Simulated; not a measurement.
Ar3+, configuration [Ne] 3s2 3p1 4s2 (not the ground configuration). Calculated with a radial shooting solver on a logarithmic mesh with Libxc functionals: Dirac Kohn-Sham, BP86, spin-unpolarised, spherical densities, point nucleus; open shells fill j = l - 1/2 first.

Spin-orbit splittings of the eigenvalues, e(l+1/2) - e(l-1/2), with zeta = 2 splitting/(2l+1) and mean radii in bohr:

shell  occ.  splitting (eV)  zeta (eV)  <r> j=l-1/2  <r> j=l+1/2
2p        6           2.262      1.508       0.3727       0.3751
3p        1          0.2922     0.1948        1.309        1.314
3d        0         0.02459   0.009837        1.456        1.457
4p        0         0.06743    0.04495        3.112        3.119

Cost: the calculation behind this took 0.11 s of wall time on one thread (processor not recorded).
